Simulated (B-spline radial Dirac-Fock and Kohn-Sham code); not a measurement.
## Form factor and incoherent scattering function of Fr²⁶⁺

System: francium as Fr²⁶⁺ in the configuration [Kr] 4d10 4f14 5s1.

The computed values come from an atomic code on a B-spline grid: Dirac-Fock orbitals of the configuration average with a finite nucleus. f₀ is the Fourier transform of the spherical electron density, S the Waller-Hartree incoherent function, and s = sin θ/λ. The electron scattering factor follows from the Mott-Bethe formula f_e = 0.023934 Å⁻¹·(Z − f₀)/s².

| s (Å⁻¹) | f₀ | S | f_e (Å) |
| --- | --- | --- | --- |
| 0 | 61.000 | 0.000 | – |
| 0.04 | 60.926 | 0.060 | 390.034 |
| 0.05 | 60.885 | 0.094 | 250.019 |
| 0.06 | 60.834 | 0.135 | 173.962 |
| 0.07 | 60.774 | 0.183 | 128.101 |
| 0.09 | 60.627 | 0.301 | 77.927 |
| 0.11 | 60.444 | 0.447 | 52.528 |
| 0.14 | 60.104 | 0.717 | 32.843 |
| 0.18 | 59.530 | 1.166 | 20.292 |
| 0.22 | 58.826 | 1.706 | 13.932 |
| 0.27 | 57.774 | 2.493 | 9.595 |
| 0.34 | 56.012 | 3.761 | 6.416 |
| 0.42 | 53.654 | 5.375 | 4.524 |
| 0.53 | 49.973 | 7.746 | 3.155 |
| 0.65 | 45.636 | 10.389 | 2.343 |
| 0.81 | 39.798 | 13.851 | 1.722 |
| 1.01 | 33.097 | 17.925 | 1.265 |
| 1.25 | 26.589 | 22.317 | 0.925 |
| 1.56 | 20.821 | 27.230 | 0.651 |
| 1.94 | 16.766 | 32.428 | 0.447 |
| 2.41 | 13.978 | 37.776 | 0.301 |
| 2.99 | 11.426 | 42.654 | 0.202 |
| 3.72 | 8.644 | 46.761 | 0.136 |

f₀ starts at the number of electrons, 61, and has fallen to half at s ≈ 1.11 Å⁻¹. The sum of ⟨r²⟩ over the electrons is 6.278 bohr². For an ion f_e diverges as s goes to zero, because of the net charge.
